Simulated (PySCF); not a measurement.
## Dipole response of Rn (radon, neutral)

[Xe] 4f14 5d10 6s2 6p5 7s1, high-spin 3P determinant (an excited configuration). All numbers are calculated (PySCF 2.14, scalar relativity by spin-free X2C-1e, in aug-cc-pwCVTZ-DK3 (11s10p8d5f1g, 125 functions)). Coupled (time-dependent) response in atomic units; α is the mean over directions.

```tsv
method	mean α (bohr³)	α xx, yy, zz	C₆ (like pair)	S(−4)
M06-2X	355.1	271.7, 396.8, 396.8	5306	140000
```

S(−4) is the Cauchy moment in α(ω) = α(0) + S(−4) ω² + …

Spin-orbit coupling is absent.

α(iu) at M06-2X:

```csv
u (hartree),α(iu) (bohr³)
0,355.1
0.0500,185.9
0.100,86.78
0.200,38.19
0.300,25.27
0.500,15.30
0.750,9.838
1.00,6.969
1.50,4.160
2.00,2.849
3.00,1.635
5.00,0.7606
```

A single London oscillator, α(iu) = α/(1 + u²/ω²), gives C₆ = (3/4) ω α². Matching the computed C₆ needs ω = 4 × 5306 / (3 × 355.1²) = 0.0561 hartree.

The components differ because the open shell of this determinant is not spherical; for a pure term their mean is the scalar polarisability.

Spin-orbit coupling, absent here, splits the open shell strongly. The outer electron is Rydberg-like, and this basis confines it to a smaller radius and binds it less than a complete one would.
